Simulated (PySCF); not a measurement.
# Two-component Hartree-Fock for Sg⁷⁸⁺ (seaborgium, charge +78)

Start: [Ar] 3d10. Calculated with PySCF 2.14 in an uncontracted even-tempered set (17 s from 11 bohr⁻², ratio 2.6; 15 p from 14 bohr⁻², ratio 2.6; 10 d from 14 bohr⁻², ratio 2.6; 5 f from 15 bohr⁻², ratio 2.8): generalised Hartree-Fock with the X2C-1e Hamiltonian and a Gaussian nucleus; spin-orbit coupling (SO) screened by Boettger's factors.

```
spinor shell  electrons  ε, screened SO (eV)  weight of nominal j (screened SO)  rms radius, screened SO (bohr)
       1s1/2          2            -171607.5                              1.000                          0.0120
       2s1/2          2             -38703.5                              1.000                          0.0490
       2p1/2          2             -37713.4                              1.000                          0.0404
       2p3/2          4             -29717.4                              1.000                          0.0518
       3s1/2          2             -14144.5                              1.000                           0.124
       3p1/2          2             -13706.4                              1.000                           0.117
       3p3/2          4             -11688.9                              1.000                           0.137
       3d3/2          4             -11064.3                              1.000                           0.117
       3d5/2          6             -10688.1                              1.000                           0.122
```

```csv
quantity,screened SO
E (hartree),-34458.67942
M_J,0
⟨J²⟩,0.000
⟨L²⟩,0.346
⟨S²⟩,0.346
```

Breit and QED terms are absent; they matter most for the inner s and p1/2 levels.

Densities and radii are taken from the X2C orbitals without a picture-change correction, which distorts them close to the nucleus.

The PySCF run behind this took 17 s (wall time) on one thread of Arm Neoverse V1. The host was shared, so the time is rough. Work shared with other runs, such as the integrals, isn't counted.
